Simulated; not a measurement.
`C=[N][Al]([SiH3])[SiH3]` + `C[SiH2][AlH][OH]` → `C[SiH2][AlH][O][SiH3]` + `C=[N][AlH][SiH3]`  (cleavage of the Si–Al bond)

Computed with an electronic-structure code on PBE0-D4/def2-TZVP structures; ΔE is electronic, products minus reactants. CBS: MP2 limit from def2 TZ/QZ plus the TZ coupled-cluster correction, frozen cores. Functionals use def2-TZVPP. B3LYP here is the variant with VWN-RPA as its local correlation; programs differ in this. Each species was taken in one conformer, which may not be the lowest.

| level | ΔE (kJ/mol) |
| --- | --- |
| PBE | -66.6 |
| PBE0 | -77.0 |
| B3LYP | -95.1 |
| MP2/def2-TZVPP | -102.4 |

Task: What does CCSD(T)/CBS give? (An estimate is asked.)

Result: the program gave: -95.5 kJ/mol. The listed levels differ from it by 28.9, 18.5, 0.4, -6.9 kJ/mol.

Largest T1 diagnostic among the species: 0.016.

From PBE to PBE0 (25 % exact exchange), in def2-TZVPP and without D4, ΔE moves by −10.3 kJ/mol. In def2-TZVPP, CCSD(T) changes the Hartree–Fock value by +30.9 kJ/mol (the triples alone add +4.4 kJ/mol) and MP2 changes it by +23.3 kJ/mol.

CCSD(T)/CBS has its own doubt, a few kJ/mol and more with outer-core shells, so smaller differences from it don't rank the levels.

Wall-clock times of runs on species here (10 to 14 atoms): PBE0-D4/def2-TZVPP single point (4 runs), 2.9 to 3.8 s each; CCSD(T)/def2-TZVPP single point (4 runs), 43 s to 7.1 min each. They ran on 2 to 4 threads of various Arm Neoverse and Intel Xeon processors. The hosts were shared, and the program was a development build.
